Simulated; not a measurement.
All-electron atom: the protactinium ion Pa2+ in [Rn] 5f1.5 6d1.5 (fractional occupations, a model configuration).

Calculated with a radial shooting solver on a logarithmic mesh with Libxc functionals: scalar-relativistic Kohn-Sham, PBEsol, spin-polarised, spherical densities, finite nucleus; open shells are filled with parallel spins first (spin-orbit coupling, left out, can overturn this in heavy ions); Fermi nuclear charge, rms radius 5.6995 fm.

Energy parts (hartree):
| part | energy |
|---|---|
| total | -27183.2377 |
| kinetic | 31783.2952 |
| electron-nucleus | -68606.3136 |
| Hartree | 10095.2294 |
| exchange-correlation | -455.4487 |

Orbitals (lengths in bohr, moments of r in powers of bohr; <r^-3> diverges for s and p1/2):
\begin{tabular}{lrrrrr}
orbital & occ. & eigenvalue (hartree) & <r^2> & <r^-3> & <1/r> \\ \hline
1s down & 1 & -4147.788 & 0.0002703 & - & 120.2 \\
1s up & 1 & -4147.788 & 0.0002703 & - & 120.2 \\
2s up & 1 & -772.8508 & 0.004043 & - & 28.32 \\
2s down & 1 & -772.8498 & 0.004043 & - & 28.32 \\
2p up & 3 & -645.0982 & 0.003592 & 45320 & 23.81 \\
2p down & 3 & -645.0974 & 0.003592 & 45320 & 23.81 \\
3s up & 1 & -194.8019 & 0.02589 & - & 10.45 \\
3s down & 1 & -194.7971 & 0.02589 & - & 10.45 \\
3p up & 3 & -159.2156 & 0.02764 & 10940 & 9.180 \\
3p down & 3 & -159.2106 & 0.02763 & 10940 & 9.180 \\
3d up & 5 & -127.6886 & 0.02299 & 1229 & 8.529 \\
3d down & 5 & -127.6844 & 0.02299 & 1229 & 8.529 \\
4s up & 1 & -49.66258 & 0.1199 & - & 4.558 \\
4s down & 1 & -49.65877 & 0.1199 & - & 4.558 \\
4p up & 3 & -38.02421 & 0.1396 & 2860 & 4.022 \\
4p down & 3 & -38.02086 & 0.1396 & 2860 & 4.022 \\
4d up & 5 & -26.09588 & 0.1527 & 291.9 & 3.633 \\
4d down & 5 & -26.09218 & 0.1527 & 291.9 & 3.633 \\
4f up & 7 & -13.38493 & 0.1539 & 64.75 & 3.287 \\
4f down & 7 & -13.37964 & 0.1538 & 64.75 & 3.287 \\
5s up & 1 & -11.37606 & 0.5200 & - & 2.045 \\
5s down & 1 & -11.35823 & 0.5194 & - & 2.047 \\
5p up & 3 & -7.80027 & 0.6615 & 665.9 & 1.766 \\
5p down & 3 & -7.77722 & 0.6603 & 667.6 & 1.768 \\
5d up & 5 & -3.98475 & 0.9317 & 54.84 & 1.459 \\
5d down & 5 & -3.95543 & 0.9288 & 55.07 & 1.461 \\
6s up & 1 & -2.22187 & 2.518 & - & 0.8759 \\
6s down & 1 & -2.17857 & 2.505 & - & 0.8781 \\
6p up & 3 & -1.35588 & 3.772 & 109.8 & 0.7028 \\
6p down & 3 & -1.30746 & 3.747 & 111.0 & 0.7058 \\
5f up & 1.5 & -0.62917 & 2.746 & 5.006 & 0.8891 \\
5f down & 0 & -0.58673 & 2.700 & 5.104 & 0.8965 \\
6d up & 1.5 & -0.55654 & 8.373 & 5.183 & 0.4657 \\
6d down & 0 & -0.50474 & 8.547 & 5.130 & 0.4628 \\
\end{tabular}

The highest occupied level is 6d up at -15.144 eV. The configuration is held as typed, so some empty levels lie below it. Summed over all electrons, <r^2> = 63.80 bohr^2, which gives a Langevin (diamagnetic) susceptibility term of -50.5 x 10^-6 cm^3/mol. The density falls to 0.001 e/bohr^3 at r = 4.15 bohr. Spin moment in Bohr magnetons: 3.

Time and hardware: the calculation behind this took 0.43 s of wall time on one thread (processor not recorded).
